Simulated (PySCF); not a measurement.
# Dy(Cp)(COT) at several levels of theory

Computed with PySCF 2.14.0 (density fitting, no spin-orbit coupling) at the geometry relaxed with r2SCAN:

```xyz
27
Dy(Cp)(COT) (singlet in the valence; each metal's 4f electrons, 9 of them, lie in its core potential, out of spins and levels)
Dy    0.0008    0.0000    0.0277
C     1.2093    0.0000    2.4115
C     0.3734    1.1504    2.4108
C    -0.9789    0.7110    2.4098
C    -0.9789   -0.7110    2.4098
C     0.3734   -1.1504    2.4108
H     2.3012    0.0000    2.4353
H     0.7108    2.1889    2.4342
H    -1.8623    1.3529    2.4319
H    -1.8623   -1.3529    2.4319
H     0.7108   -2.1889    2.4342
C     1.8570    0.0000   -1.7393
C     1.3132   -1.3131   -1.7391
C     0.0002   -1.8568   -1.7384
C    -1.3129   -1.3131   -1.7376
C    -1.8567    0.0000   -1.7376
C    -1.3129    1.3131   -1.7376
C     0.0002    1.8568   -1.7384
C     1.3132    1.3131   -1.7391
H     2.9485    0.0000   -1.6566
H     2.0850   -2.0849   -1.6560
H     0.0002   -2.9483   -1.6549
H    -2.0847   -2.0848   -1.6536
H    -2.9481    0.0000   -1.6533
H    -2.0847    2.0848   -1.6536
H     0.0002    2.9483   -1.6549
H     2.0850    2.0849   -1.6560
```

| level | basis | state | HOMO (eV) | gap (eV) | charge on Dy1 (e) | population of f-type functions on Dy1 (polarisation alone where 4f lies in the core) | dipole about the centre of mass (D) | largest force component (eV/Å) |
| --- | --- | --- | --- | --- | --- | --- | --- | --- |
| r2SCAN | Dy lcecp-1-SVP with ECP55, C def2-SVP, H def2-SVP | singlet | -5.04 | 3.91 | 0.64 | 0.05 | 1.23 | 0.05 |
| wB97X | the same | singlet | -7.63 | 8.99 | 0.58 | 0.06 | 1.33 | 0.25 |
| B3LYP | the same | singlet | -5.50 | 4.84 | 0.41 | 0.05 | 1.17 | 0.19 |
| HF | the same | singlet | -7.14 | 9.31 | 1.14 | 0.05 | 1.59 | 0.48 |

In the lcecp rows the 4f levels are missing from HOMO and gap, and the state counts the valence alone.

Charges are Mulliken's, which hang on the basis. The relaxation used the grid (50, 194), these runs (75, 302) or, all-electron (x2c bases, spin-free X2C Hamiltonian), (99, 590).

Problem. What does BP86 with Dy lcecp-1-SVP with ECP55, C def2-SVP, H def2-SVP give here?

Solution. state singlet, HOMO (eV) -4.98, gap (eV) 3.55, charge on Dy1 (e) 0.37, population of f-type functions on Dy1 (polarisation alone where 4f lies in the core) 0.05, dipole about the centre of mass (D) 1.05, largest force component (eV/Å) 0.26. Time: 28 s on 8 threads of Arm Neoverse V1, on a shared host, from an already converged density.

In the first row's basis the gap widens with exact exchange: 3.5 to 3.9 eV for BP86, r2SCAN (none); 4.8 eV for B3LYP (a fixed share); 9.0 to 9.3 eV for wB97X, Hartree–Fock (rising or full at long range).

No frequency check is given that shows the relaxed geometry to be a minimum. An lcecp potential fixes the number of 4f electrons, so in runs with it no electron can move into or out of that shell.
